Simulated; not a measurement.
Reactions of CH$_{7}$ClSSi$_{2}$ (`S[SiH2][SiH2]CCl`).

Program: an electronic-structure code. Geometries: PBE0-D4/def2-TZVP. ΔE: electronic, gas phase. CCSD(T)/CBS adds triple-zeta CCSD(T) − MP2 to the extrapolated MP2 energy (def2 sets, frozen cores). This one scheme is used for every species. Functionals use def2-TZVPP. Elements past krypton have def2 core potentials. For Ge, Te outer-core shells are correlated without core-valence functions, which leaves a few kJ/mol of doubt a bond. Scalar relativity is left out up to krypton. Each species was taken in one conformer, which may not be the lowest.

```
                                                                            reaction  CCSD(T)/CBS(def2) (kJ/mol)
           `S[SiH2][SiH2]CCl` + `C=C(Cl)[TeH]` → `ClC[SiH2][TeH]` + `C=C(Cl)[SiH2]S`                        -111
               `S[SiH2][SiH2]CCl` + `C[S][ZnH]` → `CS[SiH2][SiH2]S` + `Cl[CH2][ZnH]`                           ?
                     `S[SiH2][SiH2]CCl` + `CC(O)Cl` → `O[SiH2][SiH2]S` + `CC(Cl)CCl`                        -133
                                   `S[SiH2][SiH2]CCl` + H₂ → `[SiH3][SiH2]S` + `CCl`                         -31
                                             `S[SiH2][SiH2]CCl` → `C[SiH2]S[SiH2]Cl`                        -243
                                 `S[SiH2][SiH2]CCl` + H₂O → `O[SiH2]CCl` + `[SiH3]S`                           ?
                   `S[SiH2][SiH2]CCl` + `FCC(=S)S` → `FCC(=S)[SiH2]S` + `S[SiH2]CCl`                           ?
                   `S[SiH2][SiH2]CCl` + `[SiH3]SS` → `[SiH3]S[SiH2]S` + `S[SiH2]CCl`                        -173
`S[SiH2][SiH2]CCl` + `C[CH]([SiH3])[GeH3]` → `S[SiH2][SiH2][GeH3]` + `CC([SiH3])CCl`                         -16
                                            `S[SiH2][SiH2]CCl` → `C[SiH](S)[SiH2]Cl`                        -179
```

Problem. Fill in the missing values. (An estimate is asked.)

Solution. The calculation gave: `S[SiH2][SiH2]CCl` + `C[S][ZnH]` → `CS[SiH2][SiH2]S` + `Cl[CH2][ZnH]`: +31.7 kJ/mol; `S[SiH2][SiH2]CCl` + H₂O → `O[SiH2]CCl` + `[SiH3]S`: -93.1 kJ/mol; `S[SiH2][SiH2]CCl` + `FCC(=S)S` → `FCC(=S)[SiH2]S` + `S[SiH2]CCl`: -77.5 kJ/mol.

Largest T1 diagnostic: 0.016, for `FCC(=S)S`.

Wall-clock times of runs on species here (2 to 14 atoms): PBE0-D4/def2-TZVPP single point (26 runs), 0.05 to 10 s each on 2 to 4 threads, plus one NVIDIA H100 GPU for one of the runs; PBE0-D4/def2-TZVP relaxation (26 runs), 0.15 s to 2.5 min each on 2 to 4 threads, plus one NVIDIA H100 GPU for one of the runs; PBE0-D4/def2-TZVP vibrational analysis (16 runs), 0.15 s to 3.3 min each on 2 to 4 threads; CCSD(T)/def2-TZVPP single point (24 runs), 0.1 s to 15 min each on 2 to 4 threads, plus one NVIDIA H100 GPU for one of the runs. They ran on various AMD EPYC, Arm Neoverse and Intel Xeon processors (where recorded). Some hosts and some GPUs were shared with other jobs. The program was a development build.
